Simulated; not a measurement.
An input meant for VSCl₃⁺ (charge 1, doublet).

```yaml
crystal:
  periodic: [false, false, false]
  atoms:
    - {symbol: V, position_ang: [0.000034, -0.000045, 0.006001]}
    - {symbol: S, position_ang: [0.009855, -0.014817, 1.972661]}
    - {symbol: Cl, position_ang: [2.008876, 0.009763, -0.669598]}
    - {symbol: Cl, position_ang: [-1.013481, 1.745122, -0.641425]}
    - {symbol: Cl, position_ang: [-1.005284, -1.740023, -0.667640]}
basis:
  gaussian: {orbitals: cc-pVDZ}
total_charge: 1
magnetization: {spin_polarized: true, initial_magnetization: 1}
hamiltonian: {xc: {name: HF}}
correlation: {method: mp2, frozen_orbitals: {V: 9}}
accuracy: high
scf: {lower_state_search: light}
output: {forces: true}
```

```sh
$ dft run in.yaml --threads 4 --pin off --events-out ev --progress --plain --max-ram 3916MiB
```

Output, abridged:

```
Functional definition: HF
Error: "frozen_orbitals" has no count for S
```

Problem. Something in this input is off. What?

Solution. Frozen orbitals are typed for one element alone, and the program wants a count for each (the count typed has to fit that element's core, too). The input was rejected before any iteration.

The calculation behind this (5 atoms in its input) lasted 0.05 s of wall time on 4 threads of Arm Neoverse V2. The host was shared, and the program was a development build.
